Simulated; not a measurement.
Harmonic frequencies (cm⁻¹) at PBE0-D4/def2-TZVP from the program: 57, 67, 101, 111, 126, 133, 174, 234, 314, 369, 478, 645, 680, 682, 691, 1075, 1094, 1102, 1129, 1333, 1379, 1429, 1436, 1463, 1466, 1466, 1471, 3018, 3023, 3090, 3095, 3096, 3096.

Task: Which molecule is it?
A. `[NH]=[Mo](=[NH])([OH])[F]`
B. `C[O][Mo](=[O])([Cl])([Cl])[Cl]`
C. `C[N]=[Mo]([F])([F])=[N]C`
D. `C[O][Mo](=[O])(=[O])[O]C`

Result: C.

Wall times of runs on species here: PBE0-D4/def2-TZVP vibrational analysis (4 runs), 51 s to 2.7 min each. They ran on 2 to 4 threads of AMD EPYC 7R13 or Intel Xeon 6975P-C, plus one NVIDIA H100 GPU for 3 of the runs. Shared hosts and GPUs; development build.
